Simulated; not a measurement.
Reaction (formal exchange of groups at a B–C bond): `NCB(O)Cl` + `N=COCF` → `OB(Cl)CF` + `N=COCN`

Isolated molecules relaxed with PBE0-D4/def2-TZVP; ΔE leaves out vibrations. CCSD(T)/CBS is the MP2 limit (def2-TZVPP, def2-QZVPP) plus CCSD(T) − MP2 in def2-TZVPP, frozen cores. DFT in def2-TZVPP. One conformer a species, not always the lowest.

```
   species  ωB97X-V energy (Eh)
`NCB(O)Cl`           -656.20548
  `N=COCF`           -308.43964
`OB(Cl)CF`           -700.09139
  `N=COCN`           -264.55023
```

Problem. Work out ΔE.

Solution. ΔE = (-700.09139) + (-264.55023) − (-656.20548) − (-308.43964) = 0.00350 Eh = +9.2 kJ/mol. CCSD(T)/CBS gives +11.8 kJ/mol.

Largest T1 diagnostic among the species: 0.013.

From PBE to PBE0 (25 % exact exchange), in def2-TZVPP and without D4, ΔE moves by +3.1 kJ/mol.

Wall-clock times of runs on species here: PBE0-D4/def2-TZVP vibrational analysis (3 runs), 2 to 2.2 min each. They ran on 2 to 4 threads of Arm Neoverse V1 or Arm Neoverse V2 (where recorded). Some shared hosts; development build.
